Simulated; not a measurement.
Task: Name a neutral molecule of C, O, Si and H with HOMO energy (ωB97M-V/def2-TZVPP) between -10.45 and -10.15 eV and LUMO energy (PBE0/def2-TZVPP) between -1.05 and -0.75 eV (PBE0-D4/def2-TZVP geometry).

Result: `C#C[SiH2]C(=O)O` (-10.17 eV, -0.94 eV); `O=C([SiH3])OCO` (-10.28 eV, -0.96 eV); `C=C([SiH3])[SiH2]O` (-10.28 eV, -0.89 eV); `O=C([SiH3])O[SiH3]` (-10.41 eV, -1.02 eV). Other molecules can fit too; these were computed, each in one conformer that needn't be the lowest.

Wall-clock times of runs on species here: PBE0-D4/def2-TZVP vibrational analysis (2 runs), 2.9 to 3.7 min each. They ran on 4 threads of virtual AMD Turin (where recorded). Some shared hosts; development build.
